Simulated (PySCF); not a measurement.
# Spinor energies of Lr⁹⁴⁺ (lawrencium, charge +94)

Start: [He] 2s2 2p5; 2p1/2 filled at m_j = -1/2, +1/2; 2p3/2 filled at m_j = -1/2, +1/2, +3/2. Calculated with PySCF 2.14 in an uncontracted even-tempered set (16 s from 100 bohr⁻², ratio 2.4; 14 p from 130 bohr⁻², ratio 2.4; 5 d from 440 bohr⁻², ratio 2.6; 4 f from 660 bohr⁻², ratio 2.6): generalised Hartree-Fock with the X2C-1e Hamiltonian and a Gaussian nucleus; one run each with spin-orbit coupling (SO) switched off, then screened by Boettger's factors.

```tsv
spinor shell	electrons	ε, spin-free (eV)	ε, screened SO (eV)	weight of nominal j (screened SO)	rms radius, screened SO (bohr)
1s1/2	2	-165428.3	-165257.5	1.000	0.0127
2s1/2	2	-40786.1	-40737.9	1.000	0.0508
2p1/2	2	-34644.4	-39992.2	1.000	0.0419
2p3/2	3	-34644.4	-32928.2	1.000	0.0524
```

```csv
quantity,spin-free,screened SO
E (hartree),-22405.26614,-22615.20124
M_J,3/2,3/2
⟨J²⟩,3.750,3.750
⟨L²⟩,2.000,2.128
⟨S²⟩,0.750,0.879
```

Each row is a mean over spinors that exchange with the open shell spreads, by up to 101.64 eV (2s1/2).

Breit and QED terms are absent; they matter most for the inner s and p1/2 levels.

Densities and radii are taken from the X2C orbitals without a picture-change correction, which distorts them close to the nucleus.

Without spin-orbit coupling the j labels of p, d and f shells carry no meaning; the spin-free column gives the mean over the occupied spinors of each nl shell.

Two timed runs behind this needed 7.3 s of wall time each, on one thread of AMD EPYC 7R43. The hosts were shared with other jobs. Work shared with other runs, such as the integrals, isn't counted.
